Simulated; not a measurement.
One start relaxed at several levels (unnamed code in def2-TZVP with def2 ECPs; no orbitals frozen; the program runs unrestricted): IrH4, multiplicity 6.

```xyz
5

Ir     0.0074     0.0341     0.0389
H      0.0255    -0.0046     1.6767
H      1.6193    -0.0073    -0.5762
H     -0.8089     1.3750    -0.5694
H     -0.8434    -1.3972    -0.5700
```
Charge 0, spin multiplicity 6.

CCSD(T) started from a stationary point reached with PBE0/def2-TZVP with def2 ECPs. Bonds are judged by distance (1.2 times the sum of covalent radii, 1.32 for bridging hydrogen, 1.5 where pieces are held stiffly; atoms across a flat four-ring of two O, N, S or halogen bridges, and doubly bridged s-block atoms, are not joined).

The multiplicity alone is fixed; the levels may sit in different spatial states.

```csv
level,first stationary point,lowering from it (kcal/mol),final structure,point group,Ir–H bonds (Å),lowest mode (cm⁻¹),"rough cost (core-s, shared machine)"
PBE,minimum,0.0,"same bonds, tetrahedral",Td,1.720,439,20
r2SCAN,minimum,0.0,"same bonds, tetrahedral",Td,1.708,463,40
B3LYP (VWN5),minimum,0.0,"same bonds, tetrahedral",Td,1.723,445,30
PBE0,minimum,0.0,"same bonds, tetrahedral",Td,1.706,454,30
CCSD(T),minimum,0.0,"same bonds, tetrahedral",Td,(withheld),(withheld),900 (from a pre-relaxed start)
```

Problem. Estimate the withheld CCSD(T) entries.

Solution. 
- CCSD(T), Ir–H bonds (Å): 1.692
- CCSD(T), lowest mode (cm⁻¹): 432

Spin–orbit coupling is left out, which matters for heavy atoms.
PBE: At this level the state lies 109.9 kcal/mol above the end found at multiplicity 2.
PBE, r2SCAN, B3LYP (VWN5), PBE0: At the end point <S²> = 8.75.
r2SCAN: At this level the state lies 99.9 kcal/mol above the end found at multiplicity 2.
B3LYP (VWN5): At this level the state lies 104.2 kcal/mol above the end found at multiplicity 2.
PBE0: At this level the state lies 102.4 kcal/mol above the end found at multiplicity 2.
CCSD(T): At this level the state lies 98.4 kcal/mol above the end found at multiplicity 2.
CCSD(T): At the end point <S²> of the reference = 8.76.
CCSD(T): Frozen orbitals beyond the core potentials: 0.
